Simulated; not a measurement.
Starting geometry of a relaxation: Cl2H2O2Si2 (intended: SMILES Cl[Si]1(Cl)O[SiH2]O1), H7 moved onto Si2.

```xyz
8

Cl     1.7461    -1.9085     0.1006
Si     0.6111    -0.1584    -0.0897
Cl     1.7526     1.5977    -0.0785
O     -0.4655    -0.2245    -1.4229
Si    -1.7636    -0.1647    -0.2998
O     -0.6832    -0.0986     1.0338
H      1.3365    -0.1240     1.1884
H     -2.5341     1.0811    -0.4319
```
Charge 0, spin multiplicity 1.

Q: Does this structure survive relaxation with PBE/def2-TZVP, restricted, and what comes out?

A: After 20 energy evaluations the energy has fallen by 79.5 kcal/mol and it rearranges, SMILES O=[SiH]O[SiH](Cl)Cl. Against the start: No longer counted as bonds: Si2–O4 (1.71 → 3.89 Å). The end point (Cs): minimum.

Final geometry:
```xyz
8

Cl     1.7005    -1.9531    -0.1187
Si     1.1208    -0.1741     0.7046
Cl     2.1946     1.3656    -0.1039
O     -1.3547     0.2439    -2.2660
Si    -1.5942     0.2463    -0.7569
O     -0.4952     0.0662     0.4409
H      1.3242    -0.2111     2.1673
H     -2.8962     0.4163    -0.0673
```

Another start of this set ends 33.2 kcal/mol lower at this level (the intended structure, SMILES Cl[Si]1(Cl)O[SiH2]O1; C2v). Bonds are judged by distance (1.2 times the sum of covalent radii, 1.32 for bridging hydrogen, 1.5 where pieces are held stiffly; atoms across a flat four-ring of two O, N, S or halogen bridges, and doubly bridged s-block atoms, are not joined).
